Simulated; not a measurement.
Nudged elastic band run: FGaH6O3

input.yaml

```yaml
crystal:
  periodic: [false, false, false]
  atoms:
    - { symbol: Ga, position_ang: [-0.174597, -0.067468, -1.265799] }
    - { symbol: H, position_ang: [-0.327922, 0.977803, -2.404899] }
    - { symbol: O, position_ang: [-0.958335, -1.683702, -1.125112] }
    - { symbol: O, position_ang: [-1.082099, 0.478318, 0.443244] }
    - { symbol: H, position_ang: [1.467314, 0.284621, 1.052145] }
    - { symbol: F, position_ang: [1.500461, -0.097879, -0.543092] }
    - { symbol: H, position_ang: [1.392498, 1.489983, 2.027525] }
    - { symbol: O, position_ang: [1.013347, 0.618827, 1.864934] }
    - { symbol: H, position_ang: [-0.900327, -2.276367, -1.878103] }
    - { symbol: H, position_ang: [-1.572045, -0.325864, 0.67881] }
    - { symbol: H, position_ang: [-0.358193, 0.601728, 1.150248] }
basis:
  gaussian: { orbitals: def2-SVP }
hamiltonian:
  xc: pbe0
  dispersion: d4
neb:
  order_check: false
  images: 3
  f_tol: 0.05
  max_iterations: 60
  climbing: false
  final_atoms:
    - { symbol: Ga, position_ang: [-0.24253839, -0.87173293, 0.1204041] }
    - { symbol: H, position_ang: [0.23599352, 1.89767811, -1.93923877] }
    - { symbol: O, position_ang: [-0.47285819, -0.35600461, -1.57124346] }
    - { symbol: O, position_ang: [-1.54108543, -0.64533987, 1.33483835] }
    - { symbol: H, position_ang: [1.58984909, -0.17149597, 1.62737813] }
    - { symbol: F, position_ang: [0.95656658, -2.14009018, 0.43404992] }
    - { symbol: H, position_ang: [0.52041936, 2.59910339, -2.04720875] }
    - { symbol: O, position_ang: [0.91940978, 0.42335506, 1.25619022] }
    - { symbol: H, position_ang: [0.1846848, -0.72500212, -2.17017667] }
    - { symbol: H, position_ang: [-2.43518276, -0.61171442, 0.98351991] }
    - { symbol: H, position_ang: [0.28484364, 0.60124353, 1.97138803] }
  initial_path:
    images:
      - { positions_ang: [[-0.174597, -0.067468, -1.265799], [-0.327922, 0.977803, -2.404899], [-0.958335, -1.683702, -1.125112], [-1.082099, 0.478318, 0.443244], [1.467314, 0.284621, 1.052145], [1.500461, -0.097879, -0.543092], [1.392498, 1.489983, 2.027525], [1.013347, 0.618827, 1.864934], [-0.900327, -2.276367, -1.878103], [-1.572045, -0.325864, 0.67881], [-0.358193, 0.601728, 1.150248]] }
      - { positions_ang: [[-0.406479, -0.2923189, -0.93453178], [-0.03728655, 1.13179755, -1.57017904], [-0.92289431, -1.63441268, -1.53653908], [-1.44844212, 0.17751309, 0.53192721], [1.45932148, 0.17505249, 1.00747518], [1.27791387, -0.55274245, 0.02110798], [1.10113682, 1.47335628, 1.04322175], [1.2920183, 0.97233507, 1.4711292], [-0.53408728, -2.10494266, -2.17311844], [-2.12632607, -0.42805542, 0.64072497], [0.34522687, 1.08241763, 1.49868305]] }
      - { positions_ang: [[-0.63836099, -0.5171698, -0.60326456], [0.25334889, 1.28579211, -0.73545907], [-0.88745362, -1.58512336, -1.94796617], [-1.81478524, -0.12329183, 0.62061042], [1.45132896, 0.06548398, 0.96280535], [1.05536674, -1.0076059, 0.58530797], [0.80977564, 1.45672957, 0.0589185], [1.5706896, 1.32584315, 1.07732441], [-0.16784757, -1.93351832, -2.46813389], [-2.68060715, -0.53024684, 0.60263994], [1.04864675, 1.56310725, 1.8471181]] }
      - { positions_ang: [[-0.44044969, -0.69445136, -0.24143023], [0.2446712, 1.59173511, -1.33734892], [-0.68015591, -0.97056398, -1.75960481], [-1.67793533, -0.38431585, 0.97772438], [1.52058903, -0.05300599, 1.29509174], [1.00596666, -1.57384804, 0.50967894], [0.6650975, 2.02791648, -0.99414513], [1.24504969, 0.8745991, 1.16675731], [0.00841862, -1.32926022, -2.31915528], [-2.55789496, -0.57098063, 0.79307993], [0.66674519, 1.08217539, 1.90925307]] }
      - { positions_ang: [[-0.24253839, -0.87173293, 0.1204041], [0.23599352, 1.89767811, -1.93923877], [-0.47285819, -0.35600461, -1.57124346], [-1.54108543, -0.64533987, 1.33483835], [1.58984909, -0.17149597, 1.62737813], [0.95656658, -2.14009018, 0.43404992], [0.52041936, 2.59910339, -2.04720875], [0.91940978, 0.42335506, 1.25619022], [0.1846848, -0.72500212, -2.17017667], [-2.43518276, -0.61171442, 0.98351991], [0.28484364, 0.60124353, 1.97138803]] }
```

Launched with:

```bash
$ dft run input.yaml --threads 2 --pin off --max-ram 3072MiB --backend cpu --events-out ev --progress --plain --runs-dir out
```

Output, in part (warnings, iteration lines, the closing report on the highest movable image, with atoms numbered from 0):

```
NEB end point (image 0): max|allowed force component| = 1.869e-2 eV/Å (the criterion of neb.relax_end_points is 1.000e-2)
NEB end point (image 4): max|allowed force component| = 2.723e-2 eV/Å (the criterion of neb.relax_end_points is 1.000e-2)
NEB iter   1: max|band force component| = 3.309e1 eV/Å  barrier→ = 8.9098 eV  barrier← = 8.2850 eV  Δτ_max = 0.2000 Å  (131 SCF iters)
NEB iter   2: max|band force component| = 5.014e0 eV/Å  barrier→ = 2.2325 eV  barrier← = 1.6077 eV  Δτ_max = 0.2000 Å  (97 SCF iters)
NEB iter   3: max|band force component| = 3.206e0 eV/Å  barrier→ = 1.5348 eV  barrier← = 0.9100 eV  Δτ_max = 0.2000 Å  (86 SCF iters)
NEB iter   4: max|band force component| = 1.589e0 eV/Å  barrier→ = 1.4193 eV  barrier← = 0.7945 eV  Δτ_max = 0.2000 Å  (87 SCF iters)
NEB iter   5: max|band force component| = 1.011e0 eV/Å  barrier→ = 1.3246 eV  barrier← = 0.6998 eV  Δτ_max = 0.1326 Å  (84 SCF iters)
NEB iter   6: max|band force component| = 8.792e-1 eV/Å  barrier→ = 1.2781 eV  barrier← = 0.6533 eV  Δτ_max = 0.2000 Å  (88 SCF iters)
NEB iter   7: max|band force component| = 6.327e0 eV/Å  barrier→ = 1.7746 eV  barrier← = 1.1498 eV  Δτ_max = 0.0988 Å  (85 SCF iters)
NEB iter   8: max|band force component| = 7.156e-1 eV/Å  barrier→ = 1.2412 eV  barrier← = 0.6164 eV  Δτ_max = 0.1947 Å  (83 SCF iters)
NEB iter   9: max|band force component| = 5.146e-1 eV/Å  barrier→ = 1.2281 eV  barrier← = 0.6033 eV  Δτ_max = 0.1270 Å  (83 SCF iters)
NEB iter  10: max|band force component| = 5.258e-1 eV/Å  barrier→ = 1.1921 eV  barrier← = 0.5673 eV  Δτ_max = 0.0632 Å  (79 SCF iters)
NEB iter  11: max|band force component| = 5.672e-1 eV/Å  barrier→ = 1.1570 eV  barrier← = 0.5322 eV  Δτ_max = 0.0314 Å  (86 SCF iters)
NEB iter  12: max|band force component| = 5.160e-1 eV/Å  barrier→ = 1.1237 eV  barrier← = 0.4989 eV  Δτ_max = 0.0626 Å  (81 SCF iters)
NEB iter  13: max|band force component| = 5.529e-1 eV/Å  barrier→ = 1.0952 eV  barrier← = 0.4704 eV  Δτ_max = 0.0626 Å  (83 SCF iters)
NEB iter  14: max|band force component| = 5.332e-1 eV/Å  barrier→ = 1.0724 eV  barrier← = 0.4476 eV  Δτ_max = 0.0633 Å  (79 SCF iters)
NEB iter  15: max|band force component| = 6.555e-1 eV/Å  barrier→ = 1.0628 eV  barrier← = 0.4380 eV  Δτ_max = 0.0315 Å  (80 SCF iters)
NEB iter  16: max|band force component| = 4.544e-1 eV/Å  barrier→ = 1.0486 eV  barrier← = 0.4238 eV  Δτ_max = 0.0314 Å  (86 SCF iters)
NEB iter  17: max|band force component| = 7.720e-2 eV/Å  barrier→ = 1.0442 eV  barrier← = 0.4194 eV  Δτ_max = 0.0627 Å  (80 SCF iters)
NEB iter  18: max|band force component| = 4.559e-2 eV/Å  barrier→ = 1.0505 eV  barrier← = 0.4257 eV  Δτ_max = 0.0000 Å  (167 SCF iters)
Total energy: -61306.38456748 eV, -2252.9680778950 hartree
Atom 0 at    -0.427904    -0.285628    -0.642736 Å, force    -0.032636     0.092672    -0.233327 eV/Å
Atom 1 at     0.325656     0.989480    -1.249109 Å, force    -0.030321    -0.130796     0.056390 eV/Å
Atom 2 at    -0.869832    -1.600636    -1.755295 Å, force    -0.094221    -0.221331     0.014730 eV/Å
Atom 3 at    -1.442862     0.139614     0.790280 Å, force     0.070193     0.077921    -0.092857 eV/Å
Atom 4 at     1.303394    -0.136234     0.936399 Å, force    -0.044170    -0.019410    -0.116751 eV/Å
Atom 5 at     1.127705    -1.053930     0.504927 Å, force     0.033533     0.183925    -0.040386 eV/Å
Atom 6 at     0.963099     1.505315     0.222755 Å, force     0.109738    -0.043607     0.485364 eV/Å
Atom 7 at     1.173006     1.225360     1.148574 Å, force     0.072122     0.142168     0.038583 eV/Å
Atom 8 at    -0.223441    -1.668093    -2.465164 Å, force    -0.072195    -0.061462    -0.062871 eV/Å
Atom 9 at    -2.240093    -0.387023     0.907853 Å, force     0.087887    -0.004426     0.036418 eV/Å
Atom 10 at     0.311373     1.271777     1.601417 Å, force    -0.099930    -0.015653    -0.085293 eV/Å
Dipole moment:     0.125610     0.330231     0.091465 e Å
```

The run converged. No image climbed, so the highest image needn't sit at the top of the path. So few images can step over the top or miss a turn of the path. The orbitals stay closed-shell, which can raise the energy where a bond breaks towards radicals; this wasn't checked here.

Final band (atoms are numbered from 1 in the order of the input):

| image | path coordinate (Å) | energy (eV) | Ga1–H2 (Å) | O4–H11 (Å) | H7–O8 (Å) |
| --- | --- | --- | --- | --- | --- |
| 0 | 0.00 | 0.00 | 1.55 | 1.02 | 0.96 |
| 1 | 2.02 | 0.15 | 1.56 | 1.02 | 0.97 |
| 2 | 4.04 | 1.05 | 1.60 | 2.24 | 0.99 |
| 3 | 6.06 | 0.84 | 2.64 | 2.23 | 2.20 |
| 4 | 8.08 | 0.62 | 3.48 | 2.30 | 3.98 |

The run took 3.6 min on 2 threads of Arm Neoverse V1, on a shared host, peak memory 0.28 GiB.
